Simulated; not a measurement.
Dynamic dipole polarisability and lines of the radium ion Ra2+, [Rn]. Calculated with a radial shooting solver on a logarithmic mesh with Libxc functionals: scalar-relativistic Kohn-Sham, LDA (Slater exchange, VWN5 correlation), spin-unpolarised, spherical densities, finite nucleus; Fermi nuclear charge, rms radius of each element as measured or else 0.836 A^(1/3) + 0.57 fm. Time-dependent linear response with the Hartree and adiabatic LDA kernel, continuum included through the Sternheimer equations, no spin-orbit coupling, so fine structure and intercombination lines are absent. Lines are the poles of the dipole polarisability below minus the highest occupied eigenvalue, found on a grid refined at the orbital gaps; the lowest seven at most are given, and weak or close lines can be missed. The first line takes the name of the lowest orbital gap if no other gap lies below it; otherwise a line is named after a gap within 0.6 % of it, if that gap stands alone.

photon energy (eV),alpha (bohr^3)
0,13.76
1.422,13.82
3.318,14.11
5.214,14.66
7.110,15.55
9.006,16.94
10.902,19.13
12.798,22.90
14.694,31.23
16.590,-3.989
18.486,53.22
20.382,-122.9
22.278,-21.54
24.174,3.343
26.070,-4.535
27.966,-34.48

Lines (eV, oscillator strength): 16.323 (75.96 nm, 6p-7s), f = 0.465; 19.734 (62.83 nm, unassigned), f = 4.45; 23.602 (52.53 nm, 6p-8s), f = 0.161; 24.695 (50.21 nm, unassigned), f = 0.651; 25.857 (47.95 nm, 6p-9s), f = 0.0616; 26.341 (47.07 nm, unassigned), f = 0.232; 27.166 (45.64 nm, 6p-9d), f = 0.113. Higher lines, where found, are left out when the end of the mesh affects them. Those listed give 81 % of the static polarisability (sum of f/w^2). Orbital energy gaps for comparison: 6p-7s 16.221 eV; 6p-6d 17.070 eV; 6p-8s 23.569 eV; 6p-7d 24.273 eV; 6p-9s 25.843 eV. At laser wavelengths: 1550 nm 13.78, 1064 nm 13.80, 780 nm 13.84, 532 nm 13.93, 355 nm 14.15, 266 nm 14.47, 193 nm 15.18 bohr^3.

The run behind this took 13 s of wall time on one thread (processor not recorded).
